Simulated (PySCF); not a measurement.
Species: C5H5B.
Geometry (PBE0-D3(BJ)/def2-SVP, Å), atoms numbered from 1 in this order:
```xyz
11
C5H5B angstrom
B     -2.796    0.599    2.496
C     -1.660    0.359    1.550
C     -0.727    0.158    0.771
C      0.305   -0.062   -0.091
C      1.230   -0.258   -0.863
C      2.323   -0.494   -1.781
H     -2.980    1.701    2.957
H     -3.531   -0.311    2.799
H      2.850   -1.429   -1.533
H      1.944   -0.588   -2.812
H      3.052    0.331   -1.760
```

Method: TDDFT B3LYP/def2-SVPD, vertical, gas phase, core orbitals frozen in the response in PySCF.

Kohn–Sham orbitals with the atoms that hold most of them (Löwdin shares over 4%, at most four atoms; ? is withheld):

```csv
orbital,ε (eV),atoms
LUMO+2,0.16,"C6 34%, C5 19%, H10 10%, H11 10%"
LUMO+1,-0.88,"C2 23%, C5 20%, C3 17%, C4 17%"
LUMO,-2.72,?
HOMO,-6.84,"C2 22%, C5 22%, C3 21%, C4 16%"
HOMO-1,-7.40,?
HOMO-2,-9.27,"C4 22%, B1 18%, C3 15%, C5 14%"
HOMO-3,-9.79,"C3 31%, C4 26%, C2 19%, C5 13%"
```

(1) Give the leading atoms of the HOMO-1.

(2) Which atoms hold the LUMO, and with what shares?

(3) How does S1 compare with the orbital gap of 4.12 eV?

(4) Give energy, strength and leading configuration of S1, S2, S3 and S4, and follow the Löwdin shares of the leading atoms from the occupied to the empty orbital.

Results:

(1) C2 (bonded to B and C) 25%; C5 (bonded to 2 C) 22%; C4 (bonded to 2 C) 20%; C3 (bonded to 2 C) 15%.

(2) B1 (bonded to C and 2 H) 33%; C2 (bonded to B and C) 17%; C3 (bonded to 2 C) 17%; C5 (bonded to 2 C) 12%. By element: carbon 46% or more, boron 33%.

(3) S1 is at 2.86 eV (f = 0.0000), 1.26 eV below the gap, made of HOMO→LUMO (99%). 

(4) 
- S1 (2.86 eV, f 0.0000), HOMO→LUMO (99%): C2 22% → 17%, C5 22% → 12%, B1 at most 17% → 33%
- S2 (4.04 eV, f 0.103), HOMO-1→LUMO (74%): C2 25% → 17%, C5 22% → 12%, B1 at most 16% → 33%
- S3 (5.09 eV, f 0.0001), HOMO-1→LUMO+1 (92%): C2 25% → 23%, C5 22% → 20%
- S4 (5.31 eV, f 0.0001), HOMO-2→LUMO (86%): C4 22% → at most 12%, B1 18% → 33%, C2 at most 14% → 17%

Löwdin shares depend on the basis, the more so with diffuse functions.

Time and hardware: the TDDFT B3LYP/def2-SVPD run behind this (11 atoms in its input) took 66 s (wall time) on one thread of Arm Neoverse V2, with a peak memory of 0.69 GiB. The host was shared, so the time is rough.
